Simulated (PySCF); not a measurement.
Members of one series of related molecules.

All values: PBE0/pcSseg-1 (PySCF) at GFN2-xTB geometries, gas phase, one conformer each.

**Question.** Rank by dipole moment, lowest first.
A. `[CH:1]#[C:2][SiH2:3][P:4]([SiH2:5][CH3:6])[SiH2:7][N:8]=[CH2:9]` with C2–Si3–P4–Si5 -172°, Si3–P4–Si5–C6 170°, Si3–P4–Si7–N8 -167°, P4–Si7–N8–C9 -102°
B. `[CH:1]#[C:2][SiH2:3][N:4]([CH2:5][CH3:6])[SiH2:7][N:8]=[CH2:9]` with C2–Si3–N4–C5 38°, Si3–N4–C5–C6 78°, Si3–N4–Si7–N8 168°, N4–Si7–N8–C9 -124°
C. `[CH:1]#[C:2][CH2:3][N:4]([SiH2:5][CH3:6])[SiH2:7][N:8]=[CH2:9]` with C2–C3–N4–Si5 84°, C3–N4–Si5–C6 178°, C3–N4–Si7–N8 -151°, N4–Si7–N8–C9 -140°
D. `[CH:1]#[C:2][SiH2:3][N:4]([SiH2:5][SiH3:6])[SiH2:7][N:8]=[CH2:9]` with C2–Si3–N4–Si5 109°, Si3–N4–Si5–Si6 -104°, Si3–N4–Si7–N8 154°, N4–Si7–N8–C9 -137°

**Answer.** B (1.40 D), C (1.73 D), A (1.91 D), D (2.26 D).

**Question.** Rank by the lowest IAO charge on any atom, lowest value first.
A. `C#C[SiH2]N([SiH3])[SiH2]N=C`
B. `C#C[SiH2]P([SiH2]C)[SiH2]N=C`
C. `C#C[SiH2]N(CC)[SiH2]N=C`

**Answer.** A (-1.041 e), C (-0.773 e), B (-0.705 e).

All values together:

```tsv
SMILES	formula	μ (D)	HOMO (eV)	LUMO (eV)	lowest IAO charge (e)	highest IAO charge (e)	lowest Hirshfeld charge (e)	highest Hirshfeld charge (e)
C#C[SiH2]N(CC)[SiH2]N=C	C5H12N2Si2	1.40	-6.82	-0.91	-0.773 (N)	+0.989 (Si)	-0.257 (N)	+0.387 (Si)
C#C[SiH2]N([SiH2][SiH3])[SiH2]N=C	C3H12N2Si4	2.26	-7.20	-1.23	-1.033 (N)	+1.001 (Si)	-0.346 (N)	+0.390 (Si)
C#C[SiH2]P([SiH2]C)[SiH2]N=C	C4H12NPSi3	1.91	-7.05	-1.16	-0.705 (C)	+0.714 (Si)	-0.216 (N)	+0.305 (Si)
C#C[SiH2]N([SiH3])[SiH2]N=C	C3H10N2Si3	1.89	-7.12	-1.19	-1.041 (N)	+1.005 (Si)	-0.345 (N)	+0.388 (Si)
C#CCN([SiH2]C)[SiH2]N=C	C5H12N2Si2	1.73	-7.01	-0.98	-0.776 (N)	+0.997 (Si)	-0.261 (N)	+0.387 (Si)
```

Conformers: `[CH:1]#[C:2][SiH2:3][N:4]([CH2:5][CH3:6])[SiH2:7][N:8]=[CH2:9]` with C2–Si3–N4–C5 38°, Si3–N4–C5–C6 78°, Si3–N4–Si7–N8 168°, N4–Si7–N8–C9 -124°; `[CH:1]#[C:2][SiH2:3][N:4]([SiH2:5][SiH3:6])[SiH2:7][N:8]=[CH2:9]` with C2–Si3–N4–Si5 109°, Si3–N4–Si5–Si6 -104°, Si3–N4–Si7–N8 154°, N4–Si7–N8–C9 -137°; `[CH:1]#[C:2][SiH2:3][P:4]([SiH2:5][CH3:6])[SiH2:7][N:8]=[CH2:9]` with C2–Si3–P4–Si5 -172°, Si3–P4–Si5–C6 170°, Si3–P4–Si7–N8 -167°, P4–Si7–N8–C9 -102°; `[CH:1]#[C:2][SiH2:3][N:4]([SiH3:5])[SiH2:6][N:7]=[CH2:8]` with C2–Si3–N4–Si5 133°, Si3–N4–Si6–N7 -8°, N4–Si6–N7–C8 124°; `[CH:1]#[C:2][CH2:3][N:4]([SiH2:5][CH3:6])[SiH2:7][N:8]=[CH2:9]` with C2–C3–N4–Si5 84°, C3–N4–Si5–C6 178°, C3–N4–Si7–N8 -151°, N4–Si7–N8–C9 -140°.

Cost: 5 timed runs behind this (PBE0/pcSseg-1 NMR shielding; inputs of 18 to 21 atoms) took 88 s to 2.4 min of wall time each (median 1.9 min), on one thread of Arm Neoverse N1. The hosts were shared with other jobs, which can slow a run.
